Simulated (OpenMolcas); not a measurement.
## Mn3+: moving the ligands

Mn3+ with 6 ligands (cyanide (C-bound), oxide on the axis) in tetragonal octahedral coordination (D4h) at 1.96 Å. A charge of +0.833 e stands 2.8 Å behind each ligand. Ligand basis ANO-RCC-VDZP.
```
Mn    0.0000    0.0000    0.0000
C     1.9600    0.0000    0.0000
N     3.1200    0.0000    0.0000
C     0.0000    1.9600    0.0000
N     0.0000    3.1200    0.0000
C    -1.9600    0.0000    0.0000
N    -3.1200    0.0000    0.0000
C     0.0000   -1.9600    0.0000
N     0.0000   -3.1200    0.0000
O     0.0000    0.0000    1.9600
O     0.0000    0.0000   -1.9600
```

```json
{
  "Program": "OpenMolcas",
  "Method": "CASSCF",
  "Basis": "ANO-RCC-VTZP [6s5p3d2f1g]",
  "Scalar Hamiltonian": "DKH2, point nucleus",
  "Active space": "4 electrons in 5 orbitals (3d)",
  "State averaging": "2S+1 = 5 even, 5 roots; 2S+1 = 3 even, 45 roots; 2S+1 = 1 even, 50 roots",
  "Spin-orbit coupling": "RASSI with atomic mean-field integrals over the reference wave functions"
}
```

Runs around this geometry, states (labels of D4, the rotations of D4h). Energies in cm-1 above the lowest state or level, χT in cm3 K/mol.

| R (Å) | Axial / equatorial distance | Ground state | First state of that spin | First gap with spin-orbit (degeneracies) | χT at 300 K | First state of another spin |
| --- | --- | --- | --- | --- | --- | --- |
| 1.96 | 0.94 | 2S+1 = 3 | 3E 10697 | 30.1 (1, 2) | 1.084 | 2S+1 = 5: 1439 |
| 1.88 | 1 | 2S+1 = 3 | 3E 10729 | 11.6 (1, 2) | 1.019 | 2S+1 = 5: 8529 |
| 1.96 | 1 | 2S+1 = 3 | 3E 8507 | 28.8 (1, 2) | 1.077 | 2S+1 = 5: 1637 |

Taking the first state of the same spin as R^-n, n = -ln(8507 / 10729) / ln(1.96 / 1.88) = 5.6 between the shortest and longest distance.

Without dynamic correlation the repulsion within the d shell is too large (B by tens of per cent), so at a given field states of lower spin stand too high. Ligand-to-metal charge-transfer states are missing. With cyanide B can be far above the real value. With no ligand orbital active B as a rule stays too high, so bands that hang on it stand too high and its fall with covalency is understated. No π* orbital is active, which lowers the field, and the bond length is a model value, so 10Dq can be off either way by tens of per cent, and charge-transfer states below the high d-d states are missing. The least metal-like active orbital is 79 % on the metal (Löwdin) and no ligand orbital is active, so the numbers are rough (holds for R = 1.96, ratio = 0.94). The least metal-like active orbital is 78 % on the metal (Löwdin) and no ligand orbital is active, so the numbers are rough (holds for R = 1.88, ratio = 1). The least metal-like active orbital is 81 % on the metal (Löwdin) and no ligand orbital is active, so the numbers are rough (holds for R = 1.96, ratio = 1). No measured value stands beside these numbers; the geometry was imposed, not optimised, and the real ion may take another.

A state without a sure symmetry label is named by its multiplicity alone.

Run times: 3 timed runs behind this (inputs of 11 atoms) took 79 s to 1.7 min of wall time each, on one thread of Arm Neoverse V1 or Arm Neoverse V2. Launch command: `OMP_NUM_THREADS=1 MOLCAS_MEM=2457 MOLCAS_PROJECT=a pymolcas a.inp > a.log`. The hosts were shared with other jobs, which can slow a run.
